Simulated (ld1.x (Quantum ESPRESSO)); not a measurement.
# Rn (Z = 86): one change to a TM potential, before and after

```
Element                 : radon (Rn)
Generator               : ld1.x (Quantum ESPRESSO) 7.5
Type                    : norm-conserving Troullier–Martins (Kleinman–Bylander form)
Functional              : LDA (PZ)
Relativity              : scalar-relativistic
Frozen core             : [Xe] 4f14 5d10
Valence charge          : 8
Reference configuration : 6s2 6p5 (charge +1)
Partial waves           : 6s (bound): rc 1.55 bohr; 6p (bound): rc 1.50 bohr; 6d channel at -0.15 Ry: rc 1.40 bohr
Local potential         : all-electron potential smoothed inside 1.30 bohr (lloc = -1)
Core correction         : Bessel-smoothed model core inside 0.75 bohr
```

Change: local potential the s channel.

Cutoffs: the cutoffs (Ry, on a coarse ladder) from which the occupation-weighted sum of valence levels, in a spherical-Bessel basis at the reference potential, stays within 10 and 1 mRy of its value at 400 Ry; they do not see the model core or the augmentation charge, which bear on the density cutoff. Errors are all-electron minus pseudo energies relative to the spin-unpolarised reference configuration.

Problem. What does the change do?

Solution. The potential gets neither clearly harder nor softer (140 Ry and 200 Ry → 140 Ry and 200 Ry); the bound ghosts move from d, p, s to d, p; of the 8 tests that both files solve, the error grows in 1 and shrinks in 6 by more than 15 % and 0.3 meV (median size 32.0 → 19.9 meV); the range in which the s phases agree widens (upper end 1.9 → 3.1); the range in which the d phases agree widens (upper end 2.1 → 3.4). In the separable form a ghost depends on how the local part lies against the semilocal potential of the channel, so the choice of the local part can create or remove one.

| quantity | base | changed |
| --- | --- | --- |
| cutoff, loose | 140 Ry | 140 Ry |
| cutoff, tight | 200 Ry | 200 Ry |
| bound ghosts | s, d, p | p, d |
| error for 6s2 6p6, meV [ΔE -11.95 eV] | -11 | +3.7 |
| error for 6s2 6p4, meV [ΔE 20.62 eV] | -38 | -19 |
| error for 6s2 6p3, meV [ΔE 50.61 eV] | -154 | -79 |
| error for 6s2 6p5.5, meV [ΔE -7.01 eV] | -1.5 | +2.6 |
| error for 6s2 6p2, meV [ΔE 90.56 eV] | -368 | -225 |
| error for 6s1 6p6, meV [ΔE 15.09 eV] | -26 | -21 |
| error for 6s2 6p5 (spin-polarised), meV [ΔE -0.13 eV] | -1.2 | -1.0 |
| error for 6s2 6p4 (spin-polarised), meV [ΔE 20.05 eV] | -41 | -25 |
| s: phases at 1.69 bohr within 0.05 rad from the reference energy up to (Ry; the scan ends near 5) | 1.9 | 3.1 |
| p: phases at 1.69 bohr within 0.05 rad from the reference energy up to (Ry; the scan ends near 5) | 0.1 | 0.2 |
| d: phases at 1.69 bohr within 0.05 rad from the reference energy up to (Ry; the scan ends near 5) | 2.1 | 3.4 |

 A true bound ghost makes a file unfit for plane-wave use even where its test errors are small: the radial tests pick states by their node count and pass the ghost by.

Run times: two timed runs behind this took 1.9 s of wall time each, on one thread (processor not recorded).
